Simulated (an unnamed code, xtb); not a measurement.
One start relaxed at several levels (xtb for GFN2-xTB, else the unnamed code in def2-TZVP; the unnamed code runs restricted): C3H6F2 (intended: SMILES C[C@@H](F)CF), force-field geometry of the drawing.

```xyz
11

C     -0.6149     0.7846    -0.8129
C      0.4792    -0.1759    -0.3521
F      1.7063     0.4593    -0.4307
C      0.2452    -0.6452     1.0833
F     -0.9320    -1.3675     1.1679
H     -1.6057     0.2827    -0.7923
H     -0.4086     1.1127    -1.8536
H     -0.6450     1.6809    -0.1570
H      0.4958    -1.0595    -1.0262
H      1.0861    -1.2972     1.4013
H      0.1936     0.2251     1.7720
```
Charge 0, spin multiplicity 1.

Bonds are judged by distance (1.2 times the sum of covalent radii, 1.32 for bridging hydrogen, 1.5 where pieces are held stiffly; atoms across a flat four-ring of two O, N, S or halogen bridges, and doubly bridged s-block atoms, are not joined).

| level | first stationary point | lowering from it (kcal/mol) | final structure | point group | C–C bonds (Å) | C–F bonds (Å) | C–H bonds (Å) | lowest mode (cm⁻¹) | rough cost (core-s, shared machine) |
|---|---|---|---|---|---|---|---|---|---|
| GFN2-xTB | minimum | 0.0 | same bonds | C1 | 1.518 to 1.530 | 1.369 to 1.382 | 1.086 to 1.098 | 83 | - |
| PBE0-D3(BJ) | minimum | 0.0 | same bonds | C1 | 1.503 to 1.515 | 1.380 to 1.390 | 1.091 to 1.096 | 110 | 500 |

PBE0-D3(BJ): Another start of this set ends 0.25 kcal/mol lower at this level (same bonds; that end against this one: another conformation, F–C–C–F torsions 72° against 175°; C1).
